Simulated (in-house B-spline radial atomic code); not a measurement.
Results of a calculation; reference values are marked as such.
**Extrapolating the RPA correlation energy in partial waves: Bh VIII (Bh7+)**

All-electron RPA on Hartree-Fock orbitals from an all-electron radial atomic-structure program (B-spline basis), scalar-relativistic (spin-free one-electron X2C), finite nucleus, configuration [Rn] 5f14. Without the two-electron picture change, the correlation of inner shells comes somewhat too large for so heavy an element. With empty states up to angular momentum L the sums are:

```
L  E_c(L) (hartree)
5         -7.796301
6         -8.423487
7         -8.765417
8         -8.965582
9         -9.085181
```

For large l each further wave adds A/(l + 1/2)⁴, because the basis must build the cusp where two electrons meet.

(1) Estimate the limit from L = 8 and L = 9.

(2) How good is the estimate?

Answers

(1) Wave 9 adds -0.119599, against a sum of (l + 1/2)⁻⁴ of 1.22774e-04, so A = -974.14. The sum over l > 9 is ζ(4, 10.5) = 3.3168e-04, close to 1/(3 × 10³) = 3.3333e-04. The tail is -0.323104 and the limit -9.40829 hartree.

(2) A run to L = 11 sums to -9.20759 and extrapolates to -9.36822 hartree, 17.82 millihartree from the run before, so it has not settled and is itself too deep. The estimate differs from that by -40.06 millihartree, while the bare sum at L = 9 misses 283.0 millihartree (3.0 %).

Time and hardware: 6 timed runs behind this needed 3.8 to 11 s of wall time each (median 6.8 s), on one thread of Intel Xeon Platinum 8488C (Sapphire Rapids). The hosts were shared with other jobs.
